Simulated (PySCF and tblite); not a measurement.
C₉H₁₂, numbered as in [CH3:1][CH2:2][c:3]1[cH:4][cH:5][cH:6][cH:7][c:8]1[CH3:9]. Conformers came from 60 starts (ETKDG and KDG, MMFF94s, GFN2-xTB); geometries are GFN2-xTB. Free energies are PBE0-D3(BJ)/6-31G* single points with GFN2-xTB rigid-rotor and vibrational terms (modes under about 100 cm⁻¹ blended into free rotors). Symmetry numbers and mirror images are counted. Conformers within 2.5 kcal/mol (GFN2-xTB free energy) were kept, 6 at most. GIAO shieldings: PBE0/6-31G*. Shifts are against TMS (¹H), TMS (¹³C) at the same level. Codes: tblite and PySCF.

Torsions listed: C1–C2–C3–C4. Of a mirror pair one member is shown.

Two conformers hold nearly all the population. I: -87°; δ(C1) = 18.46 ppm. II: 0°; δ(C1) = 12.88 ppm. The average over the ensemble at 298.15 K is 17.42 ppm.

**Question.** What populations and free-energy difference follow from a two-state model?

**Answer.** p(I) = (17.42 − 12.88)/(18.46 − 12.88) = 0.81, so K = p(II)/p(I) = 0.23 and G(II) − G(I) = −RT ln K = 0.87 kcal/mol. One of the two counts twice, as a mirror pair, which this difference holds. The weights computed directly are 81.3 % and 18.7 %.

Timing: the calculation behind this (21 atoms in its input) took 45 s of wall time on one thread of Arm Neoverse V1. The host was shared with other jobs, which can slow a run.
